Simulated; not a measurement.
Values are calculated unless marked as measured or tabulated.
Kinetic energies: the exact non-interacting value of the Kohn-Sham orbitals and orbital-free approximations, as 100 (|E| - |E exact|)/|E exact|, negative where the magnitude is too small. Species: Tl+ [Hg]; At39+ [Kr] 4d10. Code: a radial shooting solver on a logarithmic mesh with Libxc functionals. Model: non-relativistic Kohn-Sham, exchange-only B88, spin-polarised, spherical densities, point nucleus. Every spin shell is full or empty, so the densities are truly spherical. Functionals are evaluated on that one density, not self-consistently.

functional,Tl+,At39+
exact (hartree),18961.8,20377.7
Thomas-Fermi,-4.60,-4.87
von Weizsacker,-64.75,-63.43
TF + vW/9,-0.68,-0.81
TF + vW/5,+2.45,+2.44
LC94,+0.02,-0.11
APBEK,+0.05,-0.08
revAPBEK,+0.18,+0.07
Perdew 92,-0.67,-0.80
Thakkar,-0.78,-0.88
Pearson,-0.83,-1.00
LKT,+15.83,+16.45
PG1,+12.34,+12.85
DePristo-Kress,-0.20,-0.31
Ernzerhof,-0.47,-0.56

Timing: of two timed runs behind this, the shorter took 0.25 s of wall time and the longer 0.42 s, on one thread (processor not recorded).
